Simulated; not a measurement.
CH5BN, SMILES `C[B-]N` (charge -1, multiplicity 3).

Cartesian coordinates (Å):
```xyz
8

C     -1.1531    -0.0421    -0.1535
B      0.1534     0.4576     0.5339
N      1.4758     0.1029     0.4244
H     -1.0201    -0.8490    -0.8850
H     -1.8609    -0.3938     0.6099
H     -1.6460     0.7967    -0.6643
H      2.2194     0.5471     0.9661
H      1.8315    -0.6193    -0.1916
```
Charge -1, spin multiplicity 3.

Task: Give the natural occupations of the active orbitals, the CASSCF energy and the corrected energy for frozen-core SC-NEVPT2@CASSCF(6e,6o)/aug-cc-pVTZ // B3LYP-D3(BJ)/def2-TZVPD.

Result: 
| Quantity | Value |
|---|---|
| natural occupations | 1.98, 1.97, 1.00, 1.00, 0.03, 0.02 |
| CASSCF energy | -119.9657 Ha |
| corrected energy | -120.3935 Ha |
